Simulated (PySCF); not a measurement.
## CH5Al3N4

CH5Al3N4 is a molecule, neutral, singlet. The structure, one conformer, was relaxed in the gas phase by PBE0-D3(BJ)/def2-SVP. No frequency run checks that it is a minimum.

SMILES: N#[C][Al]1[NH][AlH][NH][AlH][NH]1

```
atom   x (Å)   y (Å)   z (Å)
  N1  -0.582  -1.422   0.440
 Al2  -2.010  -0.499  -0.145
  N3  -1.636   1.162  -0.711
 Al4  -0.019   1.938  -0.743
  N5   1.314   0.896  -0.130
 Al6   1.068  -0.761   0.465
  C7   2.559  -1.818   1.124
  N8   3.453  -2.445   1.520
  H9  -0.732  -2.371   0.777
 H10  -3.472  -1.107  -0.157
 H11  -2.421   1.715  -1.051
 H12   0.231   3.412  -1.263
 H13   2.255   1.282  -0.120
```

Shieldings: GIAO PBE0/pcSseg-1. Shifts are against computed references at the same level: C TMS (σ 184.4 ppm), H TMS (σ 31.27 ppm). Core levels by delta-SCF with SCAN, pcX-2 on the ionised atom and pcseg-1 elsewhere, spin-free X2C (2p3/2 is the spin-free 2p value less a third of a first-order spin-orbit splitting); from the vacuum level, for chosen atoms.

Problem. Give the NMR and core-level values of the distinct atoms.

Solution. 
| atoms | bonded to | σ (ppm) | δ (ppm) | core level (eV) |
| --- | --- | --- | --- | --- |
| N1 N5 | 2 Al + 1 H | 211.8 | - | 1s 403.68 |
| Al2 Al4 | 2 N + 1 H | 386.3 | - | 2p3/2 80.04 |
| N3 | 2 Al + 1 H | 202.8 | - | 1s 403.54 |
| Al6 | 1 C + 2 N | 417.9 | - | 2p3/2 80.51 |
| C7 | 1 Al + 1 N | 55.6 | 128.8 | 1s 291.22 |
| N8 | 1 C | -107.5 | - | - |
| H9 H13 | 1 N | 29.68 | 1.58 | - |
| H10 H12 | 1 Al | 26.73 | 4.53 | - |
| H11 | 1 N | 29.61 | 1.66 | - |

Values are those of this one static structure; atoms that internal rotation interchanges would show their mean in an NMR spectrum.

The core-hole state of C7 is spin-contaminated (⟨S²⟩ 0.82 against 0.75 for a pure doublet), so that value and differences from it are less sure.

Problem. By CAM-B3LYP/def2-SVPD (TDDFT singlets, Tamm-Dancoff triplets, ionisation by delta-SCF), where does absorption start, and what does vertical ionisation take?

Solution. The first singlet with intensity lies at 6.04 eV (f 0.005); what lies below it is dark. The lowest singlet lies at 6.03 eV (f 0.000), the strongest of the first 6 at 6.51 eV (f 0.169), the lowest triplet at 5.59 eV; vertical ionisation takes 9.80 eV.
